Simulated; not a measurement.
Task: Predict a relaxed structure of the cluster BC₇, charge 0, doublet, at PBE-D4/def2-SVP.

Result: 
```xyz
8

B    -0.7101    1.2765    0.2583
C    -0.4252   -1.9090   -0.3610
C     0.5626    1.9866    0.3735
C    -1.2433   -0.8437   -0.1414
C     1.6739   -0.3800   -0.1019
C     0.7469   -1.2932   -0.2623
C     1.1763    0.8533    0.1445
C    -1.7811    0.3095    0.0902
```
Point group Cs (tolerance 0.1 Å). This is one stationary point.

The relaxation made no stability test and no search for a lower SCF solution. The structure comes from a short search, and lower isomers may exist.

Time and hardware: the PBE-D4/def2-SVP relaxation behind this (8 atoms in its input) took 11 s on 4 threads of Arm Neoverse V2. The host was shared, so the time is rough. The program was a development build.
